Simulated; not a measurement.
System: MoO$_{2}$Cl (charge 0, doublet). SMILES of the parent species: [O]=[Mo](=[O])[Cl]

Atoms: Mo1, O2, O3, Cl4. Bonds: Mo1-O2, Mo1-O3, Mo1-Cl4.

Bond lengths (Å) and angles (degrees) optimised at B3LYP/LANL2DZ with the program; B3LYP/6-31G* with LANL2DZ past Ar with the program; MP2/6-31G* with LANL2DZ past Ar with the program, each started from the B3LYP-D3(BJ)/def2-TZVP structure of the last column. A row stands for all coordinates that are equal there. 6-31G* holds six Cartesian d functions. No wavenumbers were computed at B3LYP/LANL2DZ, MP2/6-31G* with LANL2DZ past Ar, so these may be saddle points. MP2 kept the Mo 4s and 4p shells frozen and rests on a spin-contaminated unrestricted Hartree–Fock reference (⟨S²⟩ = 0.84), so its short bonds and strongly pyramidal shape may be artefacts.

```tsv
coordinate	B3LYP/LANL2DZ	B3LYP/6-31G* with LANL2DZ past Ar	MP2/6-31G* with LANL2DZ past Ar	B3LYP-D3(BJ)/def2-TZVP
Mo1-O2	1.723	1.703	1.618	1.687
Mo1-Cl4	2.335	2.289	2.244	2.272
O2-Mo1-O3	110.9	111.0	107.0	111.5
O2-Mo1-Cl4	118.1	118.0	104.1	118.4
```

Mean signed difference of all 3 bond lengths from B3LYP-D3(BJ)/def2-TZVP: B3LYP/LANL2DZ 0.045 Å, B3LYP/6-31G* with LANL2DZ past Ar 0.017 Å, MP2/6-31G* with LANL2DZ past Ar -0.055 Å.
